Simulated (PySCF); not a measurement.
Ligand exchange on a metal centre used in film growth or etching (Mo OH-CH3). Gas-phase values, no solvent. One relaxed conformer stands for each flexible species; it need not be the lowest.

The LUMO from two functionals at the same geometries (BP86-D3(BJ)/def2-SVP), both in PySCF: PBE-D3(BJ)/def2-TZVP and B3LYP-D3(BJ)/def2-TZVP. B3LYP has the VWN-RPA correlation part, as in Gaussian. 

```tsv
species	PBE-D3(BJ)/def2-TZVP (eV)	B3LYP-D3(BJ)/def2-TZVP (eV)
0 of 6 OH replaced by CH3 ([Mo(OH)6])	-4.23	-3.91
1 of 6 OH replaced by CH3 ([Mo(OH)5(CH3)])	-3.72	-3.30
2 of 6 OH replaced by CH3	-3.92	-3.40
3 of 6 OH replaced by CH3 ([Mo(OH)3(CH3)3])	-3.49	-2.89
4 of 6 OH replaced by CH3 ([Mo(OH)2(CH3)4])	-3.06	-2.44
5 of 6 OH replaced by CH3 ([Mo(OH)(CH3)5])	-3.03	-2.38
6 of 6 OH replaced by CH3 ([Mo(CH3)6])	-3.04	-2.37
```

Over these rows, drawn at random from the members with no instability flagged (it was tested for open shells, ions and some series alone), PBE minus B3LYP-D3(BJ): mean -0.54 eV, from -0.67 eV to -0.32 eV.
